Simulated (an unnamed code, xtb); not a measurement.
**Relative energy of two structures of HNSi2Sn**

Structure I: a singlet given by its coordinates. Structure II: a singlet given by its coordinates. Both are isolated molecules in the gas phase, relaxed with B3LYP-D3(BJ)/def2-SVP.

I (Å):

```yaml
atoms:
  - { symbol: N, position_ang: [0.7216, -0.3170, 0.9975] }
  - { symbol: Si, position_ang: [-0.5321, -0.3839, -0.1051] }
  - { symbol: Si, position_ang: [1.7332, -0.2665, 2.3266] }
  - { symbol: Sn, position_ang: [-1.0993, -0.5050, 2.7031] }
  - { symbol: H, position_ang: [-0.9001, -2.2901, 2.6048] }
```

Close contacts (Å): N1–Si2 1.67, N1–Si3 1.67, N1–Sn4 2.50, Si2–Sn4 2.87, Si3–Sn4 2.87, Sn4–H5 1.80.

II (Å):

```xyz
5

N    -0.2913    0.3090    0.6030
Si    1.0320   -0.7206    1.2639
Si    0.2415    1.0442   -0.9537
Sn    0.3507   -1.5879   -1.1354
H    -1.1227    0.5939    1.1261
```

Close contacts (Å): N1–Si2 1.80, N1–Si3 1.80, Si2–Sn4 2.64, Si3–Sn4 2.64, N1–H5 1.02.

Task: Which of the two would you expect CCSD(T)/def2-TZVP electronic energies to favour?

Result: Structure II; the calculation gives E(II) − E(I) = −4.0 kcal/mol.

How the difference moves with the method:

```csv
level,geometry,E(II) − E(I) (kcal/mol),departure from the last row (kcal/mol),"job, with rough time for the two"
B3LYP-D3(BJ)/def2-SVP,B3LYP-D3(BJ)/def2-SVP,−4.3,−0.2,"optimisation, 25 s"
HF/def2-TZVP,B3LYP-D3(BJ)/def2-SVP,+2.5,+6.5,part of the CCSD(T) run
MP2/def2-TZVP,B3LYP-D3(BJ)/def2-SVP,−1.9,+2.1,part of the CCSD(T) run
CCSD(T)/def2-TZVP,B3LYP-D3(BJ)/def2-SVP,−4.0,,"single point, 36 s"
```

HF/def2-TZVP puts the two in the other order. The largest departure from CCSD(T)/def2-TZVP is that of HF/def2-TZVP, 6.5 kcal/mol. Levels run at GFN2-xTB geometries aren't shown.

With harmonic frequencies from B3LYP-D3(BJ)/def2-SVP (ideal gas, rigid rotor, one conformer each, 298.15 K, 1 atm): the zero-point term adds +3.6 kcal/mol; ΔH is −0.9 and ΔG +0.2 kcal/mol. In free energy the two are nearly level.

The T1 diagnostic of structure II is large, so the coupled-cluster value is less sure. The correlated steps freeze 15 core orbitals; the filled d shell of Sn is correlated, in a basis made for valence electrons. Atoms past krypton carry core potentials in the def2 sets and no spin–orbit term is included. Programs: unnamed code; the last row on 2 threads of Intel(R) Xeon(R) 6975P-C (Granite Rapids) on a shared host.

Cost: 12 timed runs behind this (inputs of 5 atoms), on 2 threads of Intel Xeon 6975P-C (Granite Rapids). The machines were shared with other jobs. The unnamed code was a development build.
